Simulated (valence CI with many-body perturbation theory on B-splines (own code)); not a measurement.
# E1 transitions of Rg105+

Computed by relativistic CI+MBPT: four valence electrons over a frozen Dirac-Fock core [He], radial functions for each j: 11 s, 11 p, 9 d, 7 f, 5 g, 2 h, 1 i, with the one-electron correlation potential Σ1 (screened to all orders), the two-electron term Σ2, the three-electron term Σ3, Breit, model QED; selected single and double excitations, second order for the rest (own B-spline code, finite nucleus).

The last digits are not significant, and no measured levels were compared; by estimate large intervals hold to a few tenths of a per cent, small ones and those within an open d or f shell to about a per cent. Among the levels kept, up to 260 cm⁻¹ of a level comes from second order outside the variational space, and about a tenth of that is noise between levels of different J, which matters for small intervals. The start configuration was taken from a lighter ion of the sequence.

Lines 151 to 200 of 207 in falling wavelength, among levels below 38566 eV, chosen from the strongest by gf and those to the six lowest levels. Wavelengths and rates use the calculated energies. Electric multipoles are in the length gauge, E1 and E2 with the static RPA response of the core. Weak lines are less certain than strong ones. Lines between different terms over intervals too small for the method are left out, as are lines whose strength nearly cancels. The highest levels of a list are the least certain.

Levels are named by their leading jj configuration (3d3/2^4 stands for four electrons in 3d with j = 3/2), which in mixed levels can hold well under half, so a name can repeat and another be missing. Letters in brackets count levels of one name in rising energy.

```
λ vac (nm)                       Upper                       Lower   A (s⁻¹)  S (a.u.) with core polarisation  S without
    0.1067      (2s 2p1/2^2 3d3/2) J=1      (2s 2p1/2 2p3/2^2) J=0  4.67e+09                         8.40e-09   8.40e-09
    0.1061      (2s^2 2p1/2 3d3/2) J=2          (2s^2 2p3/2^2) J=2  1.77e+10                         5.21e-08   5.21e-08
    0.1059      (2s^2 2p1/2 3d3/2) J=1          (2s^2 2p3/2^2) J=2  3.00e+08                         5.27e-10   5.28e-10
    0.1050      (2s 2p1/2^2 3d3/2) J=2  (2s 2p1/2 2p3/2^2) J=2 [a]  1.31e+10                         3.73e-08   3.74e-08
    0.1025      (2s 2p1/2^2 3p3/2) J=2          (2s^2 2p3/2^2) J=2  8.35e+07                         2.22e-10   2.22e-10
    0.1023      (2s 2p1/2^2 3p3/2) J=1          (2s^2 2p3/2^2) J=2  2.60e+09                         4.13e-09   4.13e-09
    0.1004      (2s^2 2p1/2 3d5/2) J=3          (2s^2 2p3/2^2) J=2  2.79e+08                         9.77e-10   9.72e-10
    0.1004      (2s^2 2p1/2 3d5/2) J=2          (2s^2 2p3/2^2) J=2  3.51e+09                         8.78e-09   8.79e-09
   0.06715      (2s^2 2p1/2 3p1/2) J=1      (2s 2p1/2^2 2p3/2) J=1  5.70e+11                         2.56e-07   2.56e-07
   0.06672      (2s^2 2p1/2 3p1/2) J=0      (2s 2p1/2^2 2p3/2) J=1  4.48e+13                         6.57e-06   6.56e-06
   0.06656      (2s^2 2p1/2 3p1/2) J=1      (2s 2p1/2^2 2p3/2) J=2  1.16e+12                         5.07e-07   5.07e-07
   0.06581         (2s 2p1/2^2 3s) J=1      (2s 2p1/2^2 2p3/2) J=1  3.47e+14                         1.47e-04   1.47e-04
   0.06550         (2s 2p1/2^2 3s) J=0      (2s 2p1/2^2 2p3/2) J=1  2.02e+15                         2.81e-04   2.81e-04
   0.06524         (2s 2p1/2^2 3s) J=1      (2s 2p1/2^2 2p3/2) J=2  1.79e+15                         7.35e-04   7.35e-04
   0.06517         (2s^2 2p1/2 3s) J=1      (2s^2 2p1/2 2p3/2) J=2  1.77e+15                         7.25e-04   7.25e-04
   0.06514         (2s^2 2p1/2 3s) J=0      (2s^2 2p1/2 2p3/2) J=1  2.13e+15                         2.90e-04   2.90e-04
   0.06514         (2s^2 2p1/2 3s) J=1      (2s^2 2p1/2 2p3/2) J=1  3.52e+14                         1.44e-04   1.44e-04
   0.06291      (2s 2p1/2^2 3p1/2) J=1      (2s^2 2p1/2 2p3/2) J=2  1.19e+12                         4.39e-07   4.39e-07
   0.06288      (2s 2p1/2^2 3p1/2) J=1      (2s^2 2p1/2 2p3/2) J=1  3.54e+11                         1.30e-07   1.30e-07
   0.06285      (2s 2p1/2^2 3p1/2) J=0      (2s^2 2p1/2 2p3/2) J=1  9.57e+12                         1.17e-06   1.17e-06
   0.05723      (2s^2 2p1/2 3p3/2) J=2      (2s 2p1/2^2 2p3/2) J=1  8.24e+11                         3.81e-07   3.81e-07
   0.05722      (2s^2 2p1/2 3p3/2) J=1      (2s 2p1/2^2 2p3/2) J=1  1.80e+11                         5.00e-08   5.00e-08
   0.05680      (2s^2 2p1/2 3p3/2) J=2      (2s 2p1/2^2 2p3/2) J=2  1.28e+11                         5.80e-08   5.80e-08
   0.05679      (2s^2 2p1/2 3p3/2) J=1      (2s 2p1/2^2 2p3/2) J=2  4.66e+10                         1.26e-08   1.26e-08
   0.05624         (2p1/2 2p3/2^3) J=1      (2s 2p1/2^2 2p3/2) J=1  8.36e+11                         2.20e-07   2.20e-07
   0.05621         (2p1/2 2p3/2^3) J=2      (2s 2p1/2^2 2p3/2) J=1  8.21e+10                         3.60e-08   3.60e-08
   0.05612  (2s 2p1/2 2p3/2^2) J=1 [a]          (2s^2 2p1/2^2) J=0  6.23e+11                         1.63e-07   1.63e-07
   0.05611  (2s 2p1/2 2p3/2^2) J=1 [b]          (2s^2 2p1/2^2) J=0  8.40e+10                         2.20e-08   2.20e-08
   0.05606            (2s 2p3/2^3) J=2      (2s^2 2p1/2 2p3/2) J=2  1.15e+11                         4.99e-08   4.99e-08
   0.05604            (2s 2p3/2^3) J=2      (2s^2 2p1/2 2p3/2) J=1  8.06e+10                         3.50e-08   3.51e-08
   0.05582         (2p1/2 2p3/2^3) J=1      (2s 2p1/2^2 2p3/2) J=2  1.35e+11                         3.48e-08   3.49e-08
   0.05580         (2p1/2 2p3/2^3) J=2      (2s 2p1/2^2 2p3/2) J=2  1.35e+11                         5.77e-08   5.77e-08
   0.05565            (2s 2p3/2^3) J=1      (2s^2 2p1/2 2p3/2) J=2  1.32e+11                         3.36e-08   3.36e-08
   0.05563            (2s 2p3/2^3) J=1      (2s^2 2p1/2 2p3/2) J=1  8.97e+11                         2.29e-07   2.29e-07
   0.05561      (2s 2p1/2^2 3d3/2) J=1      (2s 2p1/2^2 2p3/2) J=1  1.10e+15                         2.80e-04   2.81e-04
   0.05560      (2s 2p1/2^2 3d3/2) J=2      (2s 2p1/2^2 2p3/2) J=1  1.08e+14                         4.57e-05   4.57e-05
   0.05520      (2s 2p1/2^2 3d3/2) J=1      (2s 2p1/2^2 2p3/2) J=2  2.30e+14                         5.73e-05   5.73e-05
   0.05520      (2s 2p1/2^2 3d3/2) J=2      (2s 2p1/2^2 2p3/2) J=2  1.29e+15                         5.35e-04   5.35e-04
   0.05517      (2s^2 2p1/2 3d3/2) J=2      (2s^2 2p1/2 2p3/2) J=2  1.25e+15                         5.18e-04   5.18e-04
   0.05514      (2s^2 2p1/2 3d3/2) J=2      (2s^2 2p1/2 2p3/2) J=1  1.40e+14                         5.80e-05   5.81e-05
   0.05510      (2s^2 2p1/2 3d3/2) J=1      (2s^2 2p1/2 2p3/2) J=2  2.26e+14                         5.60e-05   5.60e-05
   0.05508      (2s^2 2p1/2 3d3/2) J=1      (2s^2 2p1/2 2p3/2) J=1  1.16e+15                         2.87e-04   2.87e-04
   0.05417      (2s 2p1/2^2 3p3/2) J=2      (2s^2 2p1/2 2p3/2) J=2  3.05e+12                         1.19e-06   1.19e-06
   0.05415      (2s 2p1/2^2 3p3/2) J=2      (2s^2 2p1/2 2p3/2) J=1  2.97e+13                         1.16e-05   1.16e-05
   0.05413      (2s 2p1/2^2 3p3/2) J=1      (2s^2 2p1/2 2p3/2) J=2  5.08e+11                         1.19e-07   1.19e-07
   0.05411      (2s 2p1/2^2 3p3/2) J=1      (2s^2 2p1/2 2p3/2) J=1  1.57e+12                         3.68e-07   3.68e-07
   0.05399      (2s 2p1/2^2 3d5/2) J=2      (2s 2p1/2^2 2p3/2) J=1  7.30e+15                         2.84e-03   2.84e-03
   0.05366      (2s 2p1/2^2 3d5/2) J=3      (2s 2p1/2^2 2p3/2) J=2  8.15e+15                         4.35e-03   4.35e-03
   0.05360      (2s 2p1/2^2 3d5/2) J=2      (2s 2p1/2^2 2p3/2) J=2  7.62e+14                         2.89e-04   2.90e-04
   0.05359      (2s^2 2p1/2 3d5/2) J=3      (2s^2 2p1/2 2p3/2) J=2  8.17e+15                         4.34e-03   4.34e-03
```

Time and hardware: the calculation behind this took 2.5 min on one thread of Intel Xeon Platinum 8488C (Sapphire Rapids). The host was shared with other jobs.
